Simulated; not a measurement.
Results of a calculation; reference values are marked as such.
Sc4+, 17 electrons, occupied as [Ne] 3s2 3p5 (the NIST ground configuration). Code: a radial shooting solver on a logarithmic mesh with Libxc functionals. Model: scalar-relativistic Kohn-Sham, revPBE, spin-unpolarised, spherical densities, finite nucleus; Fermi nuclear charge, rms radius 3.5459 fm.

Local quantities along the radius. ELF = 1/(1 + alpha^2) is the electron localisation function; alpha = (tau - tau_W)/tau_unif compares the Pauli kinetic energy density with that of the uniform gas. tau is taken from the large components.

r (bohr)	ELF	alpha
0.0035	1.000	0.01403
0.004521	1.000	0.01465
0.005839	1.000	0.01563
0.007604	1.000	0.01716
0.009822	1.000	0.01940
0.01269	0.999	0.02282
0.01639	0.999	0.02822
0.02117	0.999	0.03722
0.02735	0.997	0.05329
0.03533	0.993	0.08454
0.04563	0.977	0.1518
0.05942	0.908	0.3191
0.07676	0.662	0.7142
0.09915	0.335	1.409
0.1281	0.270	1.643
0.1654	0.487	1.027
0.2137	0.757	0.5670
0.2761	0.851	0.4187
0.3566	0.789	0.5178
0.4643	0.316	1.471
0.5998	0.118	2.730
0.7748	0.563	0.8807
1.001	0.869	0.3881
1.293	0.861	0.4026
1.67	0.678	0.6886
2.157	0.236	1.797
2.787	0.017	7.535
3.629	0.000	62.54

On this mesh the ELF has minima near r = 0.11, 0.60 bohr, which separate the shells, and maxima near 0.28 (0.85), 1.1 (0.88).

Self-consistent cycle (total energy in hartree, residual of the potential): 1: -757.393491, 7e+00; 2: -758.945679, 4e+00; 3: -759.835075, 2e-01; 4: -759.836512, 9e-02; 5: -759.836915, 1e-03; 6: -759.836911, 3e-04; 7: -759.836912, 7e-05; 8: -759.836912, 3e-06; 9: -759.836912, 2e-06; 10: -759.836912, 1e-06; 11: -759.836912, 1e-06; 12: -759.836912, 1e-08; 13: -759.836912, 4e-09.

Timing: the run behind this took 0.1 s on one thread (processor not recorded).
